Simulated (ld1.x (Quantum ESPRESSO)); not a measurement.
**How hard is this nickel ultrasoft potential?**

| Quantity | Value |
| --- | --- |
| Element | nickel (Ni) |
| Generator | ld1.x (Quantum ESPRESSO) 7.5 |
| Type | ultrasoft |
| Functional | revPBE |
| Relativity | scalar-relativistic |
| Frozen core | [Ne] |
| Valence charge | 18 |
| Reference configuration | 3s2 3p6 3d8 4s1.5 4p0.5 |
| Partial waves | 3s (bound): rcut 1.15, rcutus 1.40 bohr; 4s (bound): rcut 1.15, rcutus 1.40 bohr; 3p (bound): rcut 1.10, rcutus 1.35 bohr; 4p (bound): rcut 1.10, rcutus 1.35 bohr; 3d (bound): rcut 1.40, rcutus 1.60 bohr; 3d channel at 3.85 Ry: rcut 1.40, rcutus 1.60 bohr |
| Local potential | all-electron potential smoothed inside 1.55 bohr (lloc = -1) |
| Core correction | a·sin(br)/r model core, default radius (core density twice the valence density) |
| Augmentation charge | PSQ, radius 0.95 bohr |

The pseudo-atom Hamiltonian at the reference potential is diagonalised in spherical Bessel functions j_l(qr) that vanish at 20 bohr, with q² up to the cutoff. All-electron valence levels (Ry): 3s -8.2438, 4s -0.4587, 3p -5.3242, 4p -0.1222, 3d -0.7239.

Problem. How do the lowest levels (Ry) of each channel move with the cutoff, and are there ghosts?

Solution.

```json
{"cutoff (Ry)": "8", "s #1": "-7.6466", "s #2": "-0.2974", "s #3": "-0.0113", "p #1": "-3.2734", "p #2": "-0.0523", "d #1": "0.0352", "d #2": "0.1271", "f #1": "0.0887", "f #2": "0.2152", "Σ f·Δε (mRy)": "19851.8"}
{"cutoff (Ry)": "12", "s #1": "-8.0419", "s #2": "-0.3372", "s #3": "-0.0153", "p #1": "-4.3400", "p #2": "-0.0700", "d #1": "0.0351", "d #2": "0.1264", "f #1": "0.0887", "f #2": "0.2152", "Σ f·Δε (mRy)": "12591.8"}
{"cutoff (Ry)": "18", "s #1": "-8.2036", "s #2": "-0.3698", "s #3": "-0.0183", "p #1": "-5.0042", "p #2": "-0.0849", "d #1": "-0.0631", "d #2": "0.0400", "f #1": "0.0887", "f #2": "0.2152", "Σ f·Δε (mRy)": "7441.9"}
{"cutoff (Ry)": "25", "s #1": "-8.2365", "s #2": "-0.3936", "s #3": "-0.0204", "p #1": "-5.2394", "p #2": "-0.0933", "d #1": "-0.5808", "d #2": "0.0364", "f #1": "0.0887", "f #2": "0.2152", "Σ f·Δε (mRy)": "1782.9"}
{"cutoff (Ry)": "35", "s #1": "-8.2430", "s #2": "-0.4345", "s #3": "-0.0238", "p #1": "-5.3123", "p #2": "-0.0999", "d #1": "-0.7171", "d #2": "0.0362", "f #1": "0.0887", "f #2": "0.2152", "Σ f·Δε (mRy)": "177.6"}
{"cutoff (Ry)": "40", "s #1": "-8.2431", "s #2": "-0.4496", "s #3": "-0.0250", "p #1": "-5.3189", "p #2": "-0.1023", "d #1": "-0.7229", "d #2": "0.0362", "f #1": "0.0887", "f #2": "0.2152", "Σ f·Δε (mRy)": "67.4"}
{"cutoff (Ry)": "50", "s #1": "-8.2436", "s #2": "-0.4582", "s #3": "-0.0257", "p #1": "-5.3233", "p #2": "-0.1100", "d #1": "-0.7235", "d #2": "0.0362", "f #1": "0.0887", "f #2": "0.2152", "Σ f·Δε (mRy)": "19.0"}
{"cutoff (Ry)": "60", "s #1": "-8.2438", "s #2": "-0.4586", "s #3": "-0.0258", "p #1": "-5.3234", "p #2": "-0.1174", "d #1": "-0.7238", "d #2": "0.0362", "f #1": "0.0887", "f #2": "0.2152", "Σ f·Δε (mRy)": "11.0"}
{"cutoff (Ry)": "80", "s #1": "-8.2438", "s #2": "-0.4588", "s #3": "-0.0258", "p #1": "-5.3241", "p #2": "-0.1220", "d #1": "-0.7240", "d #2": "0.0362", "f #1": "0.0887", "f #2": "0.2152", "Σ f·Δε (mRy)": "1.9"}
{"cutoff (Ry)": "100", "s #1": "-8.2439", "s #2": "-0.4590", "s #3": "-0.0258", "p #1": "-5.3242", "p #2": "-0.1221", "d #1": "-0.7241", "d #2": "0.0362", "f #1": "0.0887", "f #2": "0.2152", "Σ f·Δε (mRy)": "1.0"}
{"cutoff (Ry)": "120", "s #1": "-8.2439", "s #2": "-0.4590", "s #3": "-0.0258", "p #1": "-5.3242", "p #2": "-0.1222", "d #1": "-0.7241", "d #2": "0.0362", "f #1": "0.0887", "f #2": "0.2152", "Σ f·Δε (mRy)": "0.4"}
{"cutoff (Ry)": "400", "s #1": "-8.2439", "s #2": "-0.4590", "s #3": "-0.0258", "p #1": "-5.3243", "p #2": "-0.1223", "d #1": "-0.7241", "d #2": "0.0362", "f #1": "0.0887", "f #2": "0.2152", "Σ f·Δε (mRy)": "0.0"}
```

Result: no extra level below or beside the all-electron valence levels (s, p, d, f tested); 10 mRy is reached at 70 Ry and 1 mRy at 100 Ry.

Test run stopped at test 1 of 7 (negative rho).

Cost: the run behind this took 1 s of wall time on one thread (processor not recorded).
